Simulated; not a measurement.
Consider the cleavage of the Si–Si bond: `BO[SiH](N)[SiH3]` + `C[O][Zn][OH]` → `C[O][Zn][O][SiH3]` + `BO[SiH2]N`.

Calculated with an electronic-structure code (gas phase, PBE0-D4/def2-TZVP geometries, no zero-point term in ΔE). CCSD(T)/CBS adds triple-zeta CCSD(T) − MP2 to the extrapolated MP2 energy (def2 sets, frozen cores). DFT in def2-TZVPP. Scalar relativity is left out up to krypton. One conformer a species, not always the lowest.

(1) Is it downhill or uphill in electronic energy at CCSD(T)/CBS, and by how much? (Estimate.)

(2) What do these levels give: ωB97X-V, HF/def2-TZVPP, MP2/def2-TZVPP, CCSD(T)/def2-TZVPP, HF/def2-QZVPP, SCS-MP2/def2-QZVPP? (An estimate is asked.)

Largest T1 diagnostic among the species: 0.017.

Answers

(1) The program gave: Downhill: ΔE = -114.2 kJ/mol.

(2) The program gave: ωB97X-V -111.0, HF/def2-TZVPP -153.7, MP2/def2-TZVPP -123.1, CCSD(T)/def2-TZVPP -116.2, HF/def2-QZVPP -155.9, SCS-MP2/def2-QZVPP -129.1 kJ/mol.

The D4 term adds +6.7 kJ/mol with B3LYP and +3.8 kJ/mol with PBE0; it sums over pairs of atoms, weighted by their polarisabilities, and B3LYP, whose exchange is more repulsive, gets the larger term. In def2-TZVPP, CCSD(T) changes the Hartree–Fock value by +37.5 kJ/mol (the triples alone add +5.3 kJ/mol) and MP2 by +30.6 kJ/mol. From PBE to PBE0 (25 % exact exchange), in def2-TZVPP and without D4, ΔE moves by −12.8 kJ/mol.

B3LYP here is the variant with VWN-RPA as its local correlation; programs differ in this.

Wall-clock times of runs on species here (8 to 13 atoms): PBE0-D4/def2-TZVPP single point (4 runs), 2.1 to 4.5 s each on 2 to 4 threads, plus one NVIDIA H100 GPU for one of the runs; CCSD(T)/def2-TZVPP single point (2 runs), 78 s to 4.7 min each on 2 to 4 threads. They ran on various AMD EPYC and Arm Neoverse processors. The hosts and some GPUs were shared, so the times are rough. The program was a development build.
